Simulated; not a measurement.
Reactions of ClFH5NSi2 (`F[SiH2]N[SiH2]Cl`).

Gas-phase electronic energies from the program, PBE0-D4/def2-TZVP geometries. CCSD(T)/CBS is the MP2 limit (def2-TZVPP, def2-QZVPP) plus CCSD(T) − MP2 in def2-TZVPP, frozen cores. This one scheme is used for every species. Functionals use def2-TZVPP. B3LYP here is the variant with VWN-RPA as its local correlation; programs differ in this. Open shells (•) are unrestricted, without spin–orbit coupling. For Br, Ge outer-core shells are correlated without core-valence functions, which leaves a few kJ/mol of doubt a bond. Scalar relativity is left out up to krypton. Each species was taken in one conformer, which may not be the lowest.

| reaction | CCSD(T)/CBS(def2) (kJ/mol) |
| --- | --- |
| `F[SiH2]N[SiH2]Cl` + `B[Si](O)(F)OC` → `CO[SiH2]N[SiH2]Cl` + `B[Si](O)(F)F` | -2 |
| `F[SiH2]N[SiH2]Cl` + `C#C[SiH](C)OC` → `CO[SiH2]N[SiH2]F` + `C#C[SiH](C)Cl` | 1 |
| `F[SiH2]N[SiH2]Cl` + `[CH3][Ge]([NH2])([OH])[Cl]` → `O[SiH2]N[SiH2]Cl` + `[CH3][Ge]([NH2])([F])[Cl]` | 17 |
| `F[SiH2]N[SiH2]Cl` + H₂O → `O[SiH2]N[SiH2]Cl` + H–F | 43 |
| `F[SiH2]N[SiH2]Cl` + SiH₄ → `[SiH3][SiH2]N[SiH2]Cl` + H–F | ? |
| `F[SiH2]N[SiH2]Cl` → `[NH][SiH2]Cl`• + `F[SiH2]`• | 527 |
| `F[SiH2]N[SiH2]Cl` + `C=CNC` → `C=CN(C)[SiH2]Cl` + `N[SiH2]F` | -8 |
| `F[SiH2]N[SiH2]Cl` + `C=C[SiH2]Br` → `C=C[SiH](F)N[SiH2]Cl` + `[SiH3]Br` | -5 |
| `F[SiH2]N[SiH2]Cl` + `N[CH]([SiH3])[ZnH]` → `N[SiH2]N[SiH2]Cl` + `F[CH]([SiH3])[ZnH]` | ? |
| `F[SiH2]N[SiH2]Cl` + `BF` → `FB[SiH2]Cl` + `N[SiH2]F` | ? |

Q: Fill in the missing values. (Best estimate.)

A: The calculation gave: `F[SiH2]N[SiH2]Cl` + SiH₄ → `[SiH3][SiH2]N[SiH2]Cl` + H–F: +153.2 kJ/mol; `F[SiH2]N[SiH2]Cl` + `N[CH]([SiH3])[ZnH]` → `N[SiH2]N[SiH2]Cl` + `F[CH]([SiH3])[ZnH]`: +102.5 kJ/mol; `F[SiH2]N[SiH2]Cl` + `BF` → `FB[SiH2]Cl` + `N[SiH2]F`: +97.3 kJ/mol.

Largest T1 diagnostic: 0.015, for `F[CH]([SiH3])[ZnH]`.

Wall-clock times of runs on species here (2 to 14 atoms): PBE0-D4/def2-TZVPP single point (27 runs), 0.15 to 9 s each on 2 to 4 threads, plus one NVIDIA H100 GPU for 4 of the runs; PBE0-D4/def2-TZVP vibrational analysis (19 runs), 0.8 s to 6.3 min each on 2 to 4 threads, plus one NVIDIA H100 GPU for 2 of the runs. They ran on various AMD EPYC, Arm Neoverse and Intel Xeon processors (where recorded). Some hosts and some GPUs were shared with other jobs. The program was a development build.
